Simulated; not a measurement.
Species: GaF₂, charge 0, doublet. GaF2 (SMILES [Ga]([F])[F], doublet).
B3LYP-D3(BJ)/def2-TZVP minimum from the program:
```xyz
3

Ga     0.3037     0.1198     0.0904
F     -0.6807     0.9328    -1.1359
F     -0.3656    -1.3455     0.8244
```
Charge 0, spin multiplicity 2.

Wanted: atomisation energy (electronic, to ground-state atoms), in kcal/mol. UHF or UKS for unpaired electrons; spin-orbit terms are left out. Correlated methods leave the cores frozen (noble-gas shells, and filled d and f shells in the p block). No relativity. CBS(X,Y): correlation extrapolated as X^-3, Hartree-Fock from the larger set (Q,5: extrapolated as (X+1)exp(-9√X)). A bracket is a step between two methods taken in the basis named. Double hybrids freeze cores in their MP2 part. For partners of very few electrons the exact lower level stands in for a higher one. The spin of F2Ga ([F][Ga][F], doublet) was assumed, and the state is the lowest solution found for it.

CCSD(T)/CBS(cc-pVQZ,cc-pV5Z) + [CCSDT(Q) - CCSD(T)]/cc-pVTZ gives 221.7 kcal/mol.

Question: How far off this value is PBE/def2-TZVPD, in which direction, and which of these levels come nearer: B3LYP/def2-TZVPD, PBE0/def2-TZVPD, wB97M-V/def2-TZVPD, B2PLYP/def2-TZVPD, CCSD(T)/CBS(cc-pVQZ,cc-pV5Z)?

Answer: PBE gives 221.1 kcal/mol, 0.6 kcal/mol below it. Differences of the others: B3LYP/def2-TZVPD -14.0; PBE0/def2-TZVPD -12.8; wB97M-V/def2-TZVPD -10.4; B2PLYP/def2-TZVPD -7.8; CCSD(T)/CBS(cc-pVQZ,cc-pV5Z) -0.2 kcal/mol. Nearer than PBE: CCSD(T)/CBS(cc-pVQZ,cc-pV5Z), on which the reference value is itself built. Both freeze the 3d shell of Ga, which lies close in energy to F 2s. Correlating it can shift the reference by more than PBE's small difference, so that PBE's agreement may be fortuitous.
